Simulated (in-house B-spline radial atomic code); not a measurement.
**Ionising neutral polonium with different functionals**

Computed with a radial B-spline atomic code at the basis-set limit: scalar-relativistic (spin-free X2C) Hamiltonian, Fermi nucleus of rms radius 5.5628 fm, spin-polarised at highest spin, spherical fractional occupations for the functionals, and exact exchange of hybrids averaged over the configuration. The ionisation energy is the difference of two self-consistent energies, [Xe] 4f14 5d10 6s2 6p4 → [Xe] 4f14 5d10 6s2 6p3, without Breit or QED terms; ε is the level of the shell that loses the electron (its least bound occupied spin orbital). There is no spin-orbit coupling in this Hamiltonian.

| method | rung | ΔSCF (eV) | -ε(6p) (eV) |
| --- | --- | --- | --- |
| PBE0 | global hybrid | 8.23 | 5.88 |
| B3LYP | global hybrid | 8.50 | 5.85 |
| TPSSh | global hybrid | 8.18 | 5.28 |
| BHandHLYP | global hybrid | 8.34 | 6.81 |
| r2SCAN0 | global hybrid | 8.03 | 5.83 |
| B97-1 | global hybrid | 8.47 | 5.73 |
| HSE06 | range-separated hybrid | 8.30 | 5.55 |
| wB97X | range-separated hybrid | 8.83 | 8.34 |
| CAM-B3LYP | range-separated hybrid | 8.55 | 7.29 |
| LC-wPBE | range-separated hybrid | 8.27 | 8.39 |

(1) Among the functionals, which spreads more, the ΔSCF values or the orbital energies?

(2) How do they compare with the NIST value?

Results:

(1) The orbital energies: ΔSCF values span about 0.80 eV and the orbital energies 3.11 eV.

(2) NIST lists 8.418 eV (measured, ground level to ground level). Errors run from -0.39 to +0.41 eV; B97-1 is closest (+0.06 eV), but part of that can be cancellation, since the calculations leave out spin-orbit coupling, Breit-QED terms, multiplet and fine-structure energies.

Timing: 10 timed runs behind this took 1.4 to 11 s of wall time each (median 1.7 s), on one thread (processor not recorded).
